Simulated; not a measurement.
Geometry optimisation, RKS B3LYP-D4/6-31G* in the program.

The input (input.yaml):

```yaml
crystal:
  periodic: [false, false, false]
  atoms:
    - { symbol: B, position_ang: [0.121709, 0.31494, 0.223611] }
    - { symbol: C, position_ang: [-0.023902, 0.382808, 1.804948] }
    - { symbol: H, position_ang: [-1.024755, 0.109549, 2.162156] }
    - { symbol: H, position_ang: [0.733251, -0.21945, 2.318758] }
    - { symbol: H, position_ang: [0.148322, 1.420117, 2.135185] }
    - { symbol: H, position_ang: [1.180464, 0.275166, -0.333141] }
    - { symbol: F, position_ang: [-0.960708, 0.508626, -0.540364] }
    - { symbol: "N", position_ang: [-0.229111, -2.360636, 0.696577] }
    - { symbol: H, position_ang: [-1.054792, -2.865557, 0.374872] }
    - { symbol: H, position_ang: [0.484137, -3.051394, 0.936437] }
    - { symbol: H, position_ang: [-0.490415, -1.879571, 1.578162] }
basis:
  gaussian: { orbitals: "6-31G*" }
hamiltonian:
  xc: b3lyp
  dispersion: d4
relax:
  f_tol: 0.03
  max_steps: 50
```

Command:

```bash
$ dft run input.yaml --threads 1 --pin off --max-ram 2048MiB --backend cpu --events-out ev --progress --plain --runs-dir out
```

**Question.** Where does it end, and by what steps?

**Answer.** The forces met the threshold. After 13 steps the energy has fallen by 0.669 eV; H9 moved furthest, 0.95 Å. Joined: B1–N8 (2.74 → 1.71 Å).

```tsv
step	energy less start (eV)	largest force component (eV/Å)	accepted
0	0.0000	0.700	yes
1	-0.0788	0.901	yes
2	-0.1220	1.167	yes
3	-0.2699	1.001	yes
4	-0.4296	0.675	yes
5	-0.5887	0.647	yes
6	-0.6203	0.359	yes
7	-0.6360	0.208	yes
8	-0.6536	0.128	yes
9	-0.6371	0.776	no
10	-0.6626	0.043	yes
11	-0.6651	0.256	yes
12	-0.6684	0.091	yes
13	-0.6692	0.010	yes
```

```xyz
11
Properties=species:S:1:pos:R:3
B -0.039 -0.291 0.422
C 0.073 0.377 1.877
H -0.830 0.229 2.490
H 0.932 0.010 2.458
H 0.207 1.462 1.782
H 0.972 -0.272 -0.257
F -1.200 0.036 -0.288
N -0.264 -1.964 0.683
H -0.444 -2.423 -0.210
H 0.551 -2.402 1.113
H -1.073 -2.127 1.285
```

Whether the end is a true minimum wasn't checked by a vibrational analysis.

The run took 28 s on 1 thread of Intel(R) Xeon(R) 6975P-C (Granite Rapids), on a shared host, peak memory 0.18 GiB.
